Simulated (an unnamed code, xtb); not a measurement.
Ranking isomers of C4H7NO2

10 gas-phase structures of C4H7NO2, from a drawn sample of its isomers (lower ones may exist). Each was relaxed with GFN2-xTB; where two conformers were screened, the lower at r2SCAN-D4/def2-SVP is listed:

A. `CO/C=C/C(N)=O`, a singlet
B. `[H]/N=C\CCC(=O)O`, a singlet
C. `C=C(OC)C(N)=O`, a singlet
D. `C/N=C\CC(=O)O`, a singlet
E. `C=NCOC(C)=O`, a singlet
F. `C=C(NC=O)OC`, a singlet
G. `CC(=O)CC(N)=O`, a singlet
H. `CCC(=O)C(N)=O`, a singlet
I. `CCNC(=O)C=O`, a singlet
J. `[H]/N=C/CCC(=O)O`, a singlet

Question: Estimate their order in r2SCAN-D4/def2-SVP energy at these geometries, lowest first.

Answer: Calculated order at r2SCAN-D4/def2-SVP: G (0.0), H (1.1), J (13.5), I (13.8), B (17.0), A (21.9), C (22.1), D (23.8), E (27.8), F (29.5) kcal/mol. Less than 1 kcal/mol parts J and I; A and C, so the order within those pairs means little.

Energies above the lowest of each column, in kcal/mol; the last columns are at B3LYP/def2-SVP geometries and were run for some of them only (a dash: not run or not comparable):

| structure | GFN2-xTB | HF/STO-3G | r2SCAN-D4/def2-SVP | B3LYP/def2-SVP | CCSD(T)/def2-SVP + ΔMP2/def2-TZVPP |
| --- | --- | --- | --- | --- | --- |
| G | 0.0 | 0.0 | 0.0 | 0.0 | 0.0 |
| H | 7.3 | 0.0 | 1.1 | 1.6 | 2.3 |
| J | 14.2 | 8.7 | 13.5 | 13.0 | – |
| I | 13.1 | 5.0 | 13.8 | 12.4 | 13.6 |
| B | 14.0 | 8.9 | 17.0 | – | – |
| A | 14.2 | 18.5 | 21.9 | – | – |
| C | 16.2 | 18.2 | 22.1 | – | – |
| D | 10.4 | 10.8 | 23.8 | – | – |
| E | 13.5 | 8.8 | 27.8 | – | – |
| F | 15.1 | 18.5 | 29.5 | – | – |

Every level run on G puts it lowest or level with the lowest. Some further structures that were screened fall inside this span and aren't listed. Flexible structures stand in one conformer each, not always the lowest. Frequencies (GFN2-xTB) were run for G, H, I alone. ΔMP2 is the change of the MP2 energy from the smaller to the larger basis.

Over these structures GFN2-xTB departs from r2SCAN-D4/def2-SVP by 5.9 kcal/mol on average once a common shift is removed. The r2SCAN-D4/def2-SVP energy: about 1.6 s on a shared host (unnamed code).

Hardware for the timed runs behind this: 4 threads of Arm Neoverse V1. The machines were shared, and the unnamed code was a development build.
